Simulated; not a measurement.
Question: The table gives one normalised radial function P(r) = r R(r) (large component) of Pu3+ in [Rn] 5f5 (r in bohr). Method: Dirac Kohn-Sham, LDA (Slater exchange, Perdew-Wang correlation), spin-unpolarised, spherical densities, point nucleus; open shells are shared between the two j in proportion to 2j + 1; speed of light set to 1370.36 atomic units (10 times the physical value, a model run); computed with a radial shooting solver on a logarithmic mesh with Libxc functionals.

r            P
0.0008288   0.0006
0.001114    0.0011
0.001498    0.0019
0.002014    0.0033
0.002687    0.0056
0.003612    0.0096
0.004856    0.0163
0.006529    0.0272
0.008778    0.0439
0.01171     0.0675
0.01574     0.0992
0.02116     0.1346
0.02845     0.1614
0.03825     0.1565
0.05102     0.0951
0.0686     -0.0346
0.09223    -0.1812
0.124      -0.2221
0.1654     -0.0602
0.2223      0.2231
0.2989      0.3066
0.4019     -0.0091
0.5404     -0.4188
0.7207     -0.3812
0.969       0.1821
1.303       0.7555
1.752       0.8749
2.355       0.5888
3.141       0.2494
4.223       0.0586
5.677       0.0067

Which n and l does it have? It may be an empty orbital.

Answer: n = 6, l = 1: the number of nodes gives n - l - 1 = 4, the rise at small r points to l (for j = l - 1/2 the large component starts as r^gamma with gamma = sqrt(l^2 - (Z/c)^2) = 1.00 and the r^(l+1) term takes over further out; the orbital of l - 1 with the same j starts with the same power, but with a larger coefficient, and does not steepen), and the extent must fit the shell. The curve is that of 6p1/2; the two j differ most near the nucleus, where j = l - 1/2 has the larger amplitude, and in heavy atoms j = l - 1/2 is also the more compact. 6p1/2: eigenvalue -45.564 eV, 4 radial nodes at r = 0.0641, 0.176, 0.400, 0.894 bohr, <r> = 1.79 bohr, 90 % of the charge inside 2.56 bohr.

Timing: the calculation behind this needed 0.29 s of wall time on one thread (processor not recorded).
